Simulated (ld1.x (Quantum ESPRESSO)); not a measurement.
# Building the ultrasoft potential for Ta (Z = 73) (LDA (PZ), fully relativistic).

ld1.x (Quantum ESPRESSO) 7.5 input, shortened:

```
&input
   title='Ta', zed=73., rel=2, dft='PZ', iswitch=3,
   config='[Xe] 4f14 5d2 6s0 6p0', rel_dist='average'
 /
 &inputp
   pseudotype=3, tm=.true., lloc=-2, rcloc=1.70,
   nlcc=.true., rcore=1.55
 /
6
5S  1  0   2.00   0.00  1.80  2.20  0.0
6S  2  0   0.00   0.00  1.80  2.20  0.0
5P  2  1   6.00   0.00  1.80  2.35  0.0
6P  3  1   0.00   0.00  1.80  2.35  0.0
5D  3  2   2.00   0.00  1.40  1.70  0.0
5D  3  2   0.00  -1.25  1.40  1.70  0.0
 &test
   configts(1)='5s2 5p6 5d2 6s0 6p0'
 /
```

Open shells are filled in proportion to 2j + 1 (rel_dist='average').

All-electron outer shells of the reference configuration (LDA (PZ), scalar-relativistic, ld1.x):

```json
{"shell": "5s", "level (eV)": "-101.36", "outermost node (bohr)": "0.54", "outermost maximum (bohr)": "0.98"}
{"shell": "5p", "level (eV)": "-67.43", "outermost node (bohr)": "0.58", "outermost maximum (bohr)": "1.12"}
{"shell": "4f", "level (eV)": "-53.24", "outermost node (bohr)": "–", "outermost maximum (bohr)": "0.44"}
{"shell": "5d", "level (eV)": "-29.45", "outermost node (bohr)": "0.65", "outermost maximum (bohr)": "1.51"}
{"shell": "6s", "level (eV)": "-27.45", "outermost node (bohr)": "1.30", "outermost maximum (bohr)": "2.42"}
{"shell": "6p", "level (eV)": "-20.16", "outermost node (bohr)": "1.53", "outermost maximum (bohr)": "2.92"}
```

(1) Is the overlap operator S = 1 + Σ q|β⟩⟨β| positive definite (Bessel basis up to 400 Ry)?

## Answers

(1) No: its lowest eigenvalue is -244.463, in the p3/2 channel, so the generalised eigenproblem breaks down once the basis is large enough.

Its largest configuration-test error is -8723 meV (5s2 5p6 5d3 6s2 6p0), which is poor. Test run stopped at test 6 of 7 (negative rho).

A Bessel basis up to 400 Ry misses an occupied level by 3.00 Ry, so cutoffs and ghosts were not judged. Its overlap operator is not positive definite in a basis up to 400 Ry (lowest eigenvalue p3/2 -244.46), so the file is unfit for use: the generalised eigenproblem breaks down once the basis is large enough, and its test numbers describe a broken file. The potential misses its own reference levels by up to 10.1 eV, so it is not fit for use.

The calculation behind this took 3.7 s of wall time on one thread (processor not recorded).
